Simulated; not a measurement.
Consider the hydrogenolysis of the Si–N bond: `C=CS[SiH2]N` + H₂ → `C=CS[SiH3]` + NH₃.

Computed with an electronic-structure code on PBE0-D4/def2-TZVP structures; ΔE is electronic, products minus reactants. CCSD(T)/CBS adds triple-zeta CCSD(T) − MP2 to the extrapolated MP2 energy (def2 sets, frozen cores). This one scheme is used for every species. Functionals use def2-TZVPP. B3LYP here is the variant with VWN-RPA as its local correlation; programs differ in this. One conformer a species, not always the lowest.

```json
{"species": "`C=CS[SiH2]N`", "B3LYP-D4 energy (Eh)": "-823.02967"}
{"species": "H₂", "B3LYP-D4 energy (Eh)": "-1.18011"}
{"species": "`C=CS[SiH3]`", "B3LYP-D4 energy (Eh)": "-767.60574"}
{"species": "NH₃", "B3LYP-D4 energy (Eh)": "-56.58929"}
```

Question: Work out ΔE.

Answer: ΔE = (-767.60574) + (-56.58929) − (-823.02967) − (-1.18011) = 0.01475 Eh = +0.40 eV. CCSD(T)/CBS gives +0.40 eV.

Largest T1 diagnostic among the species: 0.012.

In def2-TZVPP, CCSD(T) changes the Hartree–Fock value by +0.13 eV (the triples alone add +0.04 eV) and MP2 changes it by +0.21 eV. The D4 term adds +0.08 eV with B3LYP and +0.05 eV with PBE0; it sums over pairs of atoms, weighted by their polarisabilities, and B3LYP, whose exchange is more repulsive, gets the larger term.

Wall-clock times of runs on species here (2 to 12 atoms): PBE0-D4/def2-TZVPP single point (4 runs), 0.05 to 4.1 s each; CCSD(T)/def2-TZVPP single point (4 runs), 0.1 s to 3 min each. They ran on 2 to 4 threads of AMD EPYC 7R13 or Arm Neoverse V1 (where recorded). Some hosts were shared with other jobs. The program was a development build.
